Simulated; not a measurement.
Reactions of C$_{2}$H$_{6}$Cl$_{2}$FHfN, SMILES `C[N](C)[Hf]([F])([Cl])[Cl]`.

Computed with an electronic-structure code on PBE0-D4/def2-TZVP structures; ΔE is electronic, products minus reactants. CCSD(T)/CBS adds triple-zeta CCSD(T) − MP2 to the extrapolated MP2 energy (def2 sets, frozen cores). This one scheme is used for every species. Functionals use def2-TZVPP. def2 core potentials past Kr. For Hf, Se outer-core shells are correlated without core-valence functions, which leaves a few kJ/mol of doubt a bond. Scalar relativity is left out up to krypton. Each species was taken in one conformer, which may not be the lowest.

```json
{"reaction": "`C[N](C)[Hf]([F])([Cl])[Cl]` + H₂Se → `C[N](C)[Hf]([F])([Cl])[SeH]` + HCl", "CCSD(T)/CBS(def2) (kJ/mol)": "55"}
{"reaction": "`C[N](C)[Hf]([F])([Cl])[Cl]` + NH₃ → `[NH2][Hf]([F])([Cl])[Cl]` + dimethylamine", "CCSD(T)/CBS(def2) (kJ/mol)": "16"}
{"reaction": "`C[N](C)[Hf]([F])([Cl])[Cl]` + `CC(C)N` → `CC(C)[NH][Hf]([F])([Cl])[Cl]` + dimethylamine", "CCSD(T)/CBS(def2) (kJ/mol)": "4"}
{"reaction": "`C[N](C)[Hf]([F])([Cl])[Cl]` + diethylamine → `CC[N](CC)[Hf]([Cl])([Cl])[N](C)C` + H–F", "CCSD(T)/CBS(def2) (kJ/mol)": "?"}
{"reaction": "`C[N](C)[Hf]([F])([Cl])[Cl]` + `N=C=O` → `C[N](C)[Hf]([F])([Cl])[N]=C=O` + HCl", "CCSD(T)/CBS(def2) (kJ/mol)": "?"}
{"reaction": "`C[N](C)[Hf]([F])([Cl])[Cl]` + acetylene → `C#[C][Hf]([F])([Cl])[Cl]` + dimethylamine", "CCSD(T)/CBS(def2) (kJ/mol)": "?"}
{"reaction": "`C[N](C)[Hf]([F])([Cl])[Cl]` + H–F → `[F][Hf]([F])([Cl])[Cl]` + dimethylamine", "CCSD(T)/CBS(def2) (kJ/mol)": "-84"}
{"reaction": "`C[N](C)[Hf]([F])([Cl])[Cl]` + H₂O → `[OH][Hf]([F])([Cl])[Cl]` + dimethylamine", "CCSD(T)/CBS(def2) (kJ/mol)": "-49"}
{"reaction": "`C[N](C)[Hf]([F])([Cl])[Cl]` + H₂S → `C[N](C)[Hf]([F])([SH])[Cl]` + HCl", "CCSD(T)/CBS(def2) (kJ/mol)": "69"}
{"reaction": "`C[N](C)[Hf]([F])([Cl])[Cl]` + tetramethylsilane → `C[N](C)[Hf]([Cl])([Cl])[CH2][Si](C)(C)C` + H–F", "CCSD(T)/CBS(def2) (kJ/mol)": "187"}
```

**Question.** Fill in the missing values. (Best estimate.)

**Answer.** Computed: `C[N](C)[Hf]([F])([Cl])[Cl]` + diethylamine → `CC[N](CC)[Hf]([Cl])([Cl])[N](C)C` + H–F: +90.9 kJ/mol; `C[N](C)[Hf]([F])([Cl])[Cl]` + `N=C=O` → `C[N](C)[Hf]([F])([Cl])[N]=C=O` + HCl: +26.6 kJ/mol; `C[N](C)[Hf]([F])([Cl])[Cl]` + acetylene → `C#[C][Hf]([F])([Cl])[Cl]` + dimethylamine: +56.5 kJ/mol.

Largest T1 diagnostic: 0.018, for `N=C=O`.

Wall-clock times of runs on species here (2 to 28 atoms): PBE0-D4/def2-TZVPP single point (23 runs), 0.15 to 7 s each on 2 to 11 threads, plus one NVIDIA H100 GPU for 8 of the runs; CCSD(T)/def2-TZVPP single point (23 runs), 0.25 s to 18 min each on 2 to 11 threads, plus one NVIDIA H100 GPU for 9 of the runs; PBE0-D4/def2-TZVP relaxation (23 runs), 0.6 s to 4.5 min each on 2 to 11 threads, plus one NVIDIA H100 GPU for 8 of the runs; PBE0-D4/def2-TZVP vibrational analysis (20 runs), 0.8 s to 4.1 min each on 2 to 4 threads, plus one NVIDIA H100 GPU for 5 of the runs. They ran on various AMD EPYC, Arm Neoverse and Intel Xeon processors (where recorded). Some hosts and some GPUs were shared, and the program was a development build.
